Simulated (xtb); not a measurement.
xtb input (GFN2-xTB):

```bash
xtb mol.xyz --gfn 2 --ohess tight --chrg -1 --uhf 0
```
mol.xyz:
```
5

Si    -0.17427114    -0.11171849     0.02871854
S      1.84301009     0.75976163    -0.14527990
H     -0.31678869    -0.64294502     1.39072142
H     -1.00677158     1.08120819    -0.24497132
H     -0.29140840    -1.07798539    -0.96421254
```

Output:

```
           -------------------------------------------------
          |                Calculation Setup                |
           -------------------------------------------------

           -------------------------------------------------
          |                 G F N 2 - x T B                 |
           -------------------------------------------------

        Reference                      10.1021/acs.jctc.8b01176
      * Hamiltonian:
        H0-scaling (s, p, d)           1.850000    2.230000    2.230000
        zeta-weighting                 0.500000
      * Dispersion:
        s8                             2.700000
        a1                             0.520000
        a2                             5.000000
        s9                             5.000000
      * Repulsion:
        kExp                           1.500000    1.000000
        rExp                           1.000000
      * Coulomb:
        alpha                          2.000000
        third order                    shell-resolved
        anisotropic                    true
        a3                             3.000000
        a5                             4.000000
        cn-shift                       1.200000
        cn-exp                         4.000000
        max-rad                        5.000000

          ...................................................
          :                      SETUP                      :
          :.................................................:
          :  # basis functions                  23          :
          :  # atomic orbitals                  21          :
          :  # shells                            9          :
          :  # electrons                        14          :
          :  max. iterations                   250          :
          :  Hamiltonian                  GFN2-xTB          :
          :  restarted?                      false          :
          :  GBSA solvation                  false          :
          :  PC potential                    false          :
          :  electronic temp.          300.0000000     K    :
          :  accuracy                    1.0000000          :
          :  -> integral cutoff          0.2500000E+02      :
          :  -> integral neglect         0.1000000E-07      :
          :  -> SCF convergence          0.1000000E-05 Eh   :
          :  -> wf. convergence          0.1000000E-03 e    :
          :  Broyden damping             0.4000000          :
          :  net charge                         -1          :
          :  unpaired electrons                  0          :
          ...................................................

 iter      E             dE          RMSdq      gap      omega  full diag
   1     -6.5608095 -0.656081E+01  0.105E+01    5.78       0.0  T
   2     -6.7353225 -0.174513E+00  0.830E+00    2.44       1.0  T
   3     -6.7782755 -0.429530E-01  0.310E+00    3.33       1.0  T
   4     -6.7463285  0.319470E-01  0.550E+00    2.54       1.0  T
   5     -6.7798367 -0.335081E-01  0.976E-01    3.27       1.0  T
   6     -6.7799280 -0.913613E-04  0.178E-01    3.34       1.0  T
[...]
                xx          xy          yy          xz          yz          zz
 q only:       -7.360      -4.616       2.817       0.811       0.313       4.543
  q+dip:      -12.178      -7.639       4.661       1.350       0.521       7.517
   full:      -12.778      -8.016       4.891       1.421       0.549       7.888

           -------------------------------------------------
          |                Geometry Summary                 |
           -------------------------------------------------

      molecular mass/u    :       63.1741084
   center of mass at/Å    :        0.9012774       0.3463993      -0.0530295
  moments of inertia/u·Å² :        0.5552381E+01   0.7236870E+02   0.7236908E+02
rotational constants/cm⁻¹ :        0.3036108E+01   0.2329409E+00   0.2329397E+00

 * 4 selected distances

     #   Z          #   Z                                           value/Å
     1  14 Si       2  16 S                                       2.0253923 (max)
     1  14 Si       3   1 H                                       1.4840835 (min)
     1  14 Si       4   1 H                                       1.4841404
     1  14 Si       5   1 H                                       1.4842568

 * 2 distinct bonds (by element types)

   Z      Z             #   av. dist./Å        max./Å        min./Å
   1 H   14 Si          3     1.4841603     1.4842568     1.4840835
  14 Si  16 S           1     2.0253923     2.0253923     2.0253923

           -------------------------------------------------
          |               Frequency Printout                |
           -------------------------------------------------
 projected vibrational frequencies (cm⁻¹)
eigval :       -0.00    -0.00    -0.00    -0.00     0.00     0.00
eigval :      567.82   568.10   702.63   863.28   863.43   891.26
eigval :     1973.10  1974.01  2060.14
 reduced masses (amu)
   1:  6.84   2: 30.52   3: 25.49   4: 25.41   5: 23.72   6: 27.44   7:  4.42   8:  4.42
   9: 26.98  10:  1.93  11:  1.93  12:  5.04  13:  2.02  14:  2.02  15:  1.34
 IR intensities (km·mol⁻¹)
   1:  0.02   2: 19.70   3: 11.59   4:  7.58   5:  7.68   6: 12.41   7:107.82   8:108.00
   9:  1.39  10:190.08  11:190.00  12:815.58  13:698.94  14:698.66  15:346.91
 Raman intensities (Ä⁴*amu⁻¹)
   1:  0.00   2:  0.00   3:  0.00   4:  0.00   5:  0.00   6:  0.00   7:  0.00   8:  0.00
   9:  0.00  10:  0.00  11:  0.00  12:  0.00  13:  0.00  14:  0.00  15:  0.00
 output can be read by thermo (or use thermo option).
 writing <g98.out> molden fake output.
 recommended (thermochemical) frequency scaling factor: 1.0
           -------------------------------------------------
          |             Thermodynamic Functions             |
           -------------------------------------------------

c3v symmetry found (for desy threshold:  0.10E+00) used in thermo

          ...................................................
Note: The following floating-point exceptions are signalling: IEEE_DENORMAL
normal termination of xtb
          :                      SETUP                      :
          :.................................................:
          :  # frequencies                           9      :
          :  # imaginary freq.                       0      :
          :  linear?                             false      :
          :  only rotor calc.                    false      :
          :  symmetry                              c3v      :
          :  rotational number                       3      :
          :  scaling factor                  1.0000000      :
          :  rotor cutoff                   50.0000000 cm⁻¹ :
          :  imag. cutoff                  -20.0000000 cm⁻¹ :
          :.................................................:

    mode    ω/cm⁻¹     T·S(HO)/kcal·mol⁻¹    T·S(FR)/kcal·mol⁻¹   T·S(vib)
   ------------------------------------------------------------------------
   ------------------------------------------------------------------------

   temp. (K)  partition function   enthalpy   heat capacity  entropy
                                   cal/mol     cal/K/mol   cal/K/mol   J/K/mol
 298.15  VIB   1.24                  407.939      4.677      1.791
         ROT  0.434E+04              888.752      2.981     19.626
         INT  0.537E+04             1296.691      7.658     21.418
         TR   0.486E+27             1481.254      4.968     38.332
         TOT                        2777.9451    12.6263    59.7492   249.9907

       T/K    H(0)-H(T)+PV         H(T)/Eh          T*S/Eh         G(T)/Eh
   ------------------------------------------------------------------------
    298.15    0.442694E-02    0.282652E-01    0.283888E-01   -0.123614E-03
   ------------------------------------------------------------------------

         :::::::::::::::::::::::::::::::::::::::::::::::::::::
         ::                  THERMODYNAMIC                  ::
         :::::::::::::::::::::::::::::::::::::::::::::::::::::
         :: total free energy          -6.760391192651 Eh   ::
         ::.................................................::
         :: total energy               -6.760267579100 Eh   ::
         :: zero point energy           0.023838227621 Eh   ::
         :: G(RRHO) w/o ZPVE           -0.023961841172 Eh   ::
         :: G(RRHO) contrib.           -0.000123613551 Eh   ::
         :::::::::::::::::::::::::::::::::::::::::::::::::::::

optimized geometry written to: xtbopt.xyz

           -------------------------------------------------
          | TOTAL ENERGY               -6.760267579100 Eh   |
          | TOTAL ENTHALPY             -6.732002414127 Eh   |
          | TOTAL FREE ENERGY          -6.760391192651 Eh   |
          | GRADIENT NORM               0.000139347432 Eh/α |
          | HOMO-LUMO GAP               5.105582441159 eV   |
           -------------------------------------------------

------------------------------------------------------------------------
------------------------------------------------------------------------
 total:
 SCF:
 ANC optimizer:
 analytical hessian:
```
